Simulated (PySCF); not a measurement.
PySCF was given this input:
```python
from pyscf import gto, scf, dft

mol = gto.M(
    atom='''
C    -2.685538    0.327472    0.074891
C    -1.407927    0.385069   -0.626754
C    -0.442598   -0.672735   -0.609715
C     0.201686    0.235090    0.503844
C     1.678578    0.520590    0.206641
C     2.516767   -0.746113    0.310227
H    -2.708402   -0.418076    0.866744
H    -3.418940    0.020979   -0.682035
H    -3.022973    1.294269    0.444776
H    -1.250557    1.211060   -1.313219
H     0.201879   -0.770171   -1.475906
H    -0.768642   -1.635426   -0.232993
H     0.051037   -0.264515    1.461451
H    -0.290437    1.223694    0.607116
H     1.787640    0.964506   -0.783639
H     2.034034    1.249824    0.936905
H     2.234656   -1.484165   -0.435311
H     2.422710   -1.193132    1.296313
H     3.562188   -0.495088    0.154993
''',
    basis='sto-3g',
    charge=1,
    spin=0,
    verbose=4,
)

mf = dft.RKS(mol)
mf.xc = 'revpbe'
mf = mf.density_fit(auxbasis='def2-universal-jkfit')
mf.kernel()
```

Q: What does this run give for the number of basis functions, HOMO energy, total energy, nuclear repulsion energy, Mulliken (on the basis functions themselves) charges in atom order, HOMO-LUMO gap?

A: 
| Property | Result |
|---|---|
| number of basis functions | 43 |
| HOMO energy | -11.72 eV |
| total energy | -233.3163 Eh |
| nuclear repulsion energy | 248.0952 Eh |
| Mulliken (on the basis functions themselves) charges in atom order | C1 -0.25, C2 0.08, C3 -0.14, C4 -0.13, C5 -0.13, C6 -0.24, H7 0.14, H8 0.18, H9 0.15, H10 0.18, H11 0.16, H12 0.16, H13 0.16, H14 0.15, H15 0.11, H16 0.12, H17 0.09, H18 0.10, H19 0.12 |
| HOMO-LUMO gap | 4.20 eV |

Q: Roughly what does it cost on one core?

A: roughly 12 core-seconds.
